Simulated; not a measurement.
Se I, 34 electrons, occupied as [Ar] 3d10 4s2 4p4 (the NIST ground configuration). Method: Dirac Kohn-Sham, LDA (Slater exchange, Perdew-Wang correlation), spin-unpolarised, spherical densities, finite nucleus; open shells fill j = l - 1/2 first; Fermi nuclear charge, rms radius 4.14 fm; computed with a radial shooting solver on a logarithmic mesh with Libxc functionals.

Spin-orbit splittings of the eigenvalues, e(l+1/2) - e(l-1/2), with zeta = 2 splitting/(2l+1) and mean radii in bohr:

| shell | occ. | splitting (eV) | zeta (eV) | <r> j=l-1/2 | <r> j=l+1/2 |
|---|---|---|---|---|---|
| 2p | 6 | 41.68 | 27.78 | 0.1686 | 0.1724 |
| 3p | 6 | 5.884 | 3.923 | 0.5832 | 0.5939 |
| 3d | 10 | 0.8964 | 0.3586 | 0.6286 | 0.6330 |
| 4p | 4 | 0.3858 | 0.2572 | 2.265 | 2.318 |

The run behind this needed 0.09 s of wall time on one thread of Arm Neoverse V2. The host was shared with other jobs.
